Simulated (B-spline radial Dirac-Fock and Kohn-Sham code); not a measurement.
At⁺: eigenvalues, ΔSCF and the reference

System: the At⁺ ion in the configuration [Xe] 4f14 5d10 6s2 6p4.

The density-functional columns are spherical, spin-unpolarised Dirac-Kohn-Sham results without Breit or QED terms: −ε is minus the orbital energy of the initial state and ΔSCF the difference of two total energies. The reference in the last column comes from relaxed Dirac-Fock hole states (ΔSCF) with Breit and QED corrections and a finite nucleus. All numbers are from a radial finite-basis atomic code, in eV; a selection of levels is shown. The Kohn-Sham columns are given as differences from the reference. For the 1s level of heavy atoms much of the gap between ΔSCF and the reference is the Breit and QED part, -558.7 eV here; for other levels the error of the functional can be larger.

| level | LDA −ε − DF | LDA ΔSCF − DF | PBE −ε − DF | PBE ΔSCF − DF | Dirac-Fock |
| --- | --- | --- | --- | --- | --- |
| 1s | -129.5 | +549.2 | -56.3 | +624.9 | 95736.5 |
| 2s | -178.4 | -50.2 | -167.0 | -39.2 | 17505.1 |
| 2p1/2 | -117.0 | +49.7 | -111.5 | +55.1 | 16794.3 |
| 2p3/2 | -144.0 | -8.7 | -141.3 | -6.2 | 14224.3 |
| 3s | -103.7 | -65.1 | -100.6 | -62.1 | 4337.0 |
| 3p1/2 | -82.2 | -40.4 | -80.9 | -39.2 | 4018.4 |
| 3p3/2 | -82.4 | -45.7 | -81.9 | -45.3 | 3433.3 |
| 3d3/2 | -58.9 | -14.5 | -59.1 | -14.8 | 2920.6 |
| 3d5/2 | -61.0 | -18.4 | -61.2 | -18.7 | 2799.5 |
| 4s | -60.1 | -42.3 | -58.5 | -40.8 | 1062.9 |
| 4p1/2 | -50.7 | -32.9 | -50.0 | -32.2 | 922.8 |
| 4p3/2 | -49.9 | -33.4 | -49.1 | -32.6 | 775.6 |
| 4d3/2 | -36.2 | -19.8 | -36.1 | -19.7 | 548.6 |
| 4d5/2 | -36.1 | -20.0 | -35.9 | -19.9 | 521.1 |
| 4f5/2 | -16.3 | -0.2 | -16.7 | -0.6 | 223.0 |
| 4f7/2 | -16.5 | -0.6 | -16.9 | -1.0 | 216.7 |
| 5s | -21.3 | -11.8 | -21.6 | -12.1 | 216.2 |
| 5p1/2 | -16.4 | -7.2 | -16.7 | -7.6 | 164.2 |
| 5d3/2 | -7.0 | +0.6 | -7.1 | +0.4 | 57.83 |
| 5d5/2 | -7.0 | +0.4 | -7.1 | +0.3 | 53.90 |
| 6s | -4.7 | +0.4 | -5.1 | +0.1 | 32.77 |
| 6p | -3.2 | +1.1 | -3.4 | +0.8 | 18.10 |

Values without a named source are computed, but for edge energies of neutral atoms, which are taken from tables.
